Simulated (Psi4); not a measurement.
The Psi4 input:
```
memory 2 GB

molecule {
1 2
  Se   -0.00159498    0.00389970    0.25122790
  Cl    1.04149230   -1.30759797   -1.02550286
  Cl    1.74308011    1.41318051    0.79024394
  Cl   -1.02813305    1.27493491   -1.07872989
  Cl   -1.75324939   -1.38831685    0.81153300
}

set basis sto-3g
set reference uks
set scf_type pk
set puream true
set d_convergence 1e-8
set dft_radial_points 99
set dft_spherical_points 590

energy('b97m-v')
print_variables()
```

Q: What does this run give for the total energy, <S^2>, number of basis functions, nuclear repulsion energy?

A: 
The total energy is -4194.9060 Eh and the <S^2> is 0.757. The number of basis functions is 54 and the nuclear repulsion energy comes out as 818.7757 Eh.

These values belong to the state on which the SCF converged, which isn't shown to be the lowest.
